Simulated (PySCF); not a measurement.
Molecule: SMILES COC(=O)C(F)(F)F, C3H3F3O2.

Molfile (atoms numbered from 1):
```
C3H3F3O2
     RDKit          3D

 11 10  0  0  0  0  0  0  0  0999 V2000
   -1.8297    0.1449    0.5479 C   0  0  0  0  0  0  0  0  0  0  0  0
   -0.4696    0.5280    0.3873 O   0  0  0  0  0  0  0  0  0  0  0  0
    0.3525   -0.4146   -0.0371 C   0  0  0  0  0  0  0  0  0  0  0  0
    0.0663   -1.5442   -0.3027 O   0  0  0  0  0  0  0  0  0  0  0  0
    1.7817    0.1505   -0.1350 C   0  0  0  0  0  0  0  0  0  0  0  0
    1.8124    1.2158   -0.9311 F   0  0  0  0  0  0  0  0  0  0  0  0
    2.2092    0.5177    1.0706 F   0  0  0  0  0  0  0  0  0  0  0  0
    2.6037   -0.7635   -0.6156 F   0  0  0  0  0  0  0  0  0  0  0  0
   -1.9175   -0.6544    1.2978 H   0  0  0  0  0  0  0  0  0  0  0  0
   -2.3616    1.0420    0.8818 H   0  0  0  0  0  0  0  0  0  0  0  0
   -2.2435   -0.2162   -0.4043 H   0  0  0  0  0  0  0  0  0  0  0  0
  1  2  1  0
  2  3  1  0
  3  4  2  0
  3  5  1  0
  5  6  1  0
  5  7  1  0
  5  8  1  0
  1  9  1  0
  1 10  1  0
  1 11  1  0
M  END
```

Geometry PBE0-D3(BJ)/def2-SVP throughout; GIAO in PySCF, gas phase, one conformer, non-relativistic; equivalent atoms averaged; basis pcSseg-1.

Problem. How do the absolute shieldings σ depend on the functional? (ppm; last column core-seconds on shared hosts with different chips, so compare them loosely)

Solution. 
```csv
functional,kind,C3,C5,C1,O4,O2,F6/F7/F8,H9/H10/H11,core-s
BLYP,GGA,13.0,49.8,120.7,-102.1,131.1,247.2,27.55,21
BP86,GGA,18.3,55.3,125.4,-95.0,134.9,248.4,27.46,17
B97-D,GGA,21.7,58.1,125.3,-84.3,138.6,254.7,27.59,21
PBE0,global hybrid,20.5,65.0,131.0,-105.0,150.0,265.1,27.46,14
WP04,global hybrid,8.5,49.1,115.6,-109.0,130.0,261.1,27.77,17
CAM-B3LYP,range-separated hybrid,15.1,60.9,128.3,-109.4,154.7,266.2,27.48,24
wB97X-D,range-separated hybrid,19.6,65.1,130.4,-103.0,154.4,268.3,27.57,22
LC-wPBE,range-separated hybrid,20.1,66.4,134.4,-99.3,165.5,271.7,27.51,28
```

Problem. Which nucleus moves most, in ppm?

Solution. O2 (ester alkoxy oxygen): from 130.0 ppm with WP04 to 165.5 ppm with LC-wPBE. The smallest spread is 0.31 ppm, at H9/H10/H11. Proton shifts span only some 12 ppm, so a few tenths of a ppm matter as much there as several ppm in carbon.
